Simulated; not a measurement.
The gradient vanishes at this geometry of [SnH3]+.

```xyz
4

Sn    -0.0001     0.0000     0.0000
H      0.6599    -0.4564     1.4828
H     -0.3960     1.6139    -0.2856
H     -0.2640    -1.1574    -1.1973
```
Charge +1, spin multiplicity 1.

Question: Is this stationary point a minimum or a saddle point for PBE0-D3(BJ)/def2-TZVP with def2 ECPs, restricted as run? Give the evidence from the Hessian.

Answer: Minimum. Modes (cm⁻¹): 677, 678, 678, 2002, 2054, 2054. The finite-difference Hessian keeps the D3 coordination weights fixed.
